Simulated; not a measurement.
Q: Pu3+, 91 electrons, occupied as [Rn] 5f4 6d1 (not the ground configuration). Method: Dirac Kohn-Sham, BP86, spin-unpolarised, spherical densities, finite nucleus; open shells are shared between the two j in proportion to 2j + 1; Fermi nuclear charge, rms radius 5.8948 fm; computed with a radial shooting solver on a logarithmic mesh with Libxc functionals. Some entries of the table are withheld. Estimate them.

orbital,occ.,eigenvalue (eV),<r> (bohr),<r^2> (bohr^2)
1s1/2,2,-121913.7,0.01323,0.0002466
2s1/2,2,-22982.78,0.05470,0.003617
2p1/2,2,-22207.12,0.04412,0.002477
2p3/2,4,-17945.06,0.05463,0.003639
3s1/2,2,-5865.900,0.1425,0.02341
3p1/2,2,-5506.349,0.1336,(1)
3p3/2,4,-4518.866,0.1525,(2)
3d3/2,4,-3943.123,0.1313,0.02024
3d5/2,6,-3745.152,0.1369,0.02186
4s1/2,2,-1536.684,0.3092,0.1080
4p1/2,2,-1372.328,0.3069,(3)
4p3/2,4,-1112.070,0.3439,(4)
4d3/2,4,-848.8444,(5),0.1330
4d5/2,6,-801.2924,(6),0.1415
4f5/2,6,-455.1375,0.3379,0.1334
4f7/2,8,-442.5108,0.3432,0.1376
5s1/2,2,-368.3867,0.6397,0.4575
5p1/2,2,-303.2521,0.6632,0.4939
5p3/2,4,-239.8379,0.7419,0.6176
5d3/2,4,-143.7567,0.8237,0.7700
5d5/2,6,-134.2457,0.8510,0.8218
6s1/2,2,-78.3401,1.388,2.149
6p1/2,2,-58.7362,1.533,2.632
6p3/2,4,-47.6129,1.745,3.408
5f5/2,1.71429,-32.7542,1.234,(7)
5f7/2,2.28571,-31.5367,1.262,(8)
6d3/2,0.4,-24.8769,2.335,6.163
6d5/2,0.6,-23.8650,2.417,6.601
7s1/2,0,-23.4027,3.098,10.65
7p1/2,0,-18.3915,3.553,14.05
7p3/2,0,-16.2853,3.959,17.44

A: 
(1) 3p1/2 <r^2> (bohr^2): 0.02096
(2) 3p3/2 <r^2> (bohr^2): 0.02705
(3) 4p1/2 <r^2> (bohr^2): 0.1074
(4) 4p3/2 <r^2> (bohr^2): 0.1344
(5) 4d3/2 <r> (bohr): 0.3398
(6) 4d5/2 <r> (bohr): 0.3507
(7) 5f5/2 <r^2> (bohr^2): 1.825
(8) 5f7/2 <r^2> (bohr^2): 1.912

Cost: the calculation behind this took 0.21 s on one thread (processor not recorded).
